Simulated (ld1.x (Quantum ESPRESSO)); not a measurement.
# uranium (U): TM semilocal pseudisation with PBE, scalar-relativistic reference atom.

| Quantity | Value |
| --- | --- |
| Element | U |
| Generator | ld1.x (Quantum ESPRESSO) 7.5 |
| Type | norm-conserving Troullier–Martins (semilocal form) |
| Functional | PBE |
| Relativity | scalar-relativistic |
| Frozen core | [Xe] 4f14 |
| Valence charge | 24 |
| Reference configuration | 5d10 5f3 6s2 6p6 6d1 7s1 7p0 (charge +1) |
| Partial waves | 6s (bound): rc 1.45 bohr; 6p (bound): rc 3.05 bohr; 5d (bound): rc 1.45 bohr; 5f (bound): rc 1.70 bohr |
| Local potential | the f channel |
| Core correction | Bessel-smoothed model core inside 0.80 bohr |

Occupied shells without a wave of their own: 6d, 7s. They enter only through the test configuration that unscreens the potential, and ld1.x also counts them in the model core charge.

All-electron outer shells of the reference configuration (PBE, scalar-relativistic, ld1.x):

```
shell  level (eV)  outermost node (bohr)  outermost maximum (bohr)
   5s     -316.34                   0.37                      0.63
   5p     -213.27                   0.41                      0.71
   5d     -105.03                   0.43                      0.80
   6s      -53.94                   0.78                      1.35
   6p      -29.31                   0.89                      1.61
   5f       -9.38                   0.44                      1.05
   7s       -9.29                   1.74                      3.33
   6d       -7.87                   1.07                      2.35
   7p       -5.34                   2.19                      4.44
```

What the tests gave:

| Quantity | Value |
| --- | --- |
| Cutoffs needed | 100 Ry and 160 Ry (the cutoffs (Ry, on a coarse ladder) from which the occupation-weighted sum of valence levels, in a spherical-Bessel basis at the reference potential, stays within 10 and 1 mRy of its value at 400 Ry) |
| Ghost test | ghost state, extra bound levels that the all-electron valence spectrum of the same l lacks: p at -5.6 eV; the semilocal form is local in each channel, so this says nothing of the separable form that plane-wave codes build from it; a true bound ghost makes a file unfit for plane-wave use (spherical-Bessel basis up to 400 Ry, 20 bohr box) |
| Configuration tests | 4 of 7 tests not solved or not reliable; not counted: 5d10 5f2 6s2 6p6 6d2 7s2 7p0 (solver errors, printed error -3996 eV); 5d10 5f3 6s2 6p6 6d0 7s2 7p1 (solver errors, printed error -3896 eV); 5d10 5f4 6s2 6p6 6d0 7s2 7p0 (solver errors, printed error -3813 eV); 1 more |

Note: ghost state, extra bound levels that the all-electron valence spectrum of the same l lacks: p at -5.6 eV; the semilocal form is local in each channel, so this says nothing of the separable form that plane-wave codes build from it. A true bound ghost makes a file unfit for plane-wave use. ld1.x takes every shell without a wave as core, so the model core holds the 6d, 7s electrons as well and exchange and correlation see them twice. This cancels in the reference configuration, but the file is broken for other ones, and its errors say nothing about a proper core correction.

Generation and tests took about 9.5 s on one core of a shared server CPU.
